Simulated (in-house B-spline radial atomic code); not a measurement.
Inner levels of moscovium as electrons are removed. A shift is the extra binding of the orbital against the neutral atom ([Rn] 5f14 6d10 7s2 7p3). Computed with a B-spline radial code for spherical atoms: non-relativistic Hartree-Fock, average of the configuration, point nuclei.

For ions that NIST doesn't list, the configuration is carried over from the isoelectronic series.

This level leaves out relativity, spin-orbit splitting included, which matters for heavy ions.

```json
{"ion": "Mc100+", "configuration": "[Ne] 3s2 3p3", "shift of 1s (eV)": "10491.5", "radius of 1s (bohr)": "0.013124", "Σ<r²> (bohr²)": "0.10474", "change of density at nucleus (bohr⁻³)": "-3204.5"}
{"ion": "Mc101+", "configuration": "[Ne] 3s2 3p2", "shift of 1s (eV)": "10795.9", "radius of 1s (bohr)": "0.013123", "Σ<r²> (bohr²)": "0.088608", "change of density at nucleus (bohr⁻³)": "-2794.89"}
{"ion": "Mc102+", "configuration": "[Ne] 3s2 3p1", "shift of 1s (eV)": "11102.1", "radius of 1s (bohr)": "0.013122", "Σ<r²> (bohr²)": "0.072659", "change of density at nucleus (bohr⁻³)": "-2382.12"}
{"ion": "Mc103+", "configuration": "[Ne] 3s2", "shift of 1s (eV)": "11410", "radius of 1s (bohr)": "0.013121", "Σ<r²> (bohr²)": "0.056887", "change of density at nucleus (bohr⁻³)": "-1966.15"}
{"ion": "Mc104+", "configuration": "[Ne] 3s1", "shift of 1s (eV)": "11693", "radius of 1s (bohr)": "0.01312", "Σ<r²> (bohr²)": "0.039328", "change of density at nucleus (bohr⁻³)": "-17442.6"}
{"ion": "Mc105+", "configuration": "[He] 2s2 2p6", "shift of 1s (eV)": "?", "radius of 1s (bohr)": "?", "Σ<r²> (bohr²)": "?", "change of density at nucleus (bohr⁻³)": "?"}
{"ion": "Mc106+", "configuration": "[He] 2s2 2p5", "shift of 1s (eV)": "12674.4", "radius of 1s (bohr)": "0.013115", "Σ<r²> (bohr²)": "0.019347", "change of density at nucleus (bohr⁻³)": "-32028"}
{"ion": "Mc107+", "configuration": "[He] 2s2 2p4", "shift of 1s (eV)": "?", "radius of 1s (bohr)": "?", "Σ<r²> (bohr²)": "?", "change of density at nucleus (bohr⁻³)": "?"}
{"ion": "Mc108+", "configuration": "[He] 2s2 2p3", "shift of 1s (eV)": "14080.6", "radius of 1s (bohr)": "0.013105", "Σ<r²> (bohr²)": "0.014289", "change of density at nucleus (bohr⁻³)": "-29865"}
{"ion": "Mc109+", "configuration": "[He] 2s2 2p2", "shift of 1s (eV)": "?", "radius of 1s (bohr)": "?", "Σ<r²> (bohr²)": "?", "change of density at nucleus (bohr⁻³)": "?"}
{"ion": "Mc110+", "configuration": "[He] 2s2 2p1", "shift of 1s (eV)": "15503.2", "radius of 1s (bohr)": "0.013094", "Σ<r²> (bohr²)": "0.00938", "change of density at nucleus (bohr⁻³)": "-27668.8"}
{"ion": "Mc111+", "configuration": "[He] 2s2", "shift of 1s (eV)": "16220.5", "radius of 1s (bohr)": "0.013089", "Σ<r²> (bohr²)": "0.0069798", "change of density at nucleus (bohr⁻³)": "-26558.3"}
{"ion": "Mc112+", "configuration": "[He] 2s1", "shift of 1s (eV)": "16833.8", "radius of 1s (bohr)": "0.013089", "Σ<r²> (bohr²)": "0.0037023", "change of density at nucleus (bohr⁻³)": "-84526.9"}
{"ion": "Mc113+", "configuration": "1s2", "shift of 1s (eV)": "17449.5", "radius of 1s (bohr)": "0.013086", "Σ<r²> (bohr²)": "0.00045685", "change of density at nucleus (bohr⁻³)": "-143127"}
{"ion": "Mc114+", "configuration": "1s1", "shift of 1s (eV)": "19400.8", "radius of 1s (bohr)": "0.013043", "Σ<r²> (bohr²)": "0.00022684", "change of density at nucleus (bohr⁻³)": "-621628"}
```

(1) Fill in the row of Mc105+.

(2) Fill in the row of Mc107+.

(3) Fill in the row of Mc109+.

## Answers

(1) shift of 1s (eV): 11977.3; radius of 1s (bohr): 0.01312; Σ<r²> (bohr²): 0.021933; change of density at nucleus (bohr⁻³): -33097.1.

(2) shift of 1s (eV): 13375.5; radius of 1s (bohr): 0.01311; Σ<r²> (bohr²): 0.016799; change of density at nucleus (bohr⁻³): -30950.7.

(3) shift of 1s (eV): 14789.9; radius of 1s (bohr): 0.0131; Σ<r²> (bohr²): 0.011816; change of density at nucleus (bohr⁻³): -28771.

Cost: 16 timed runs behind this took 0.02 to 0.12 s of wall time each (median 0.03 s), on one thread (processor not recorded).
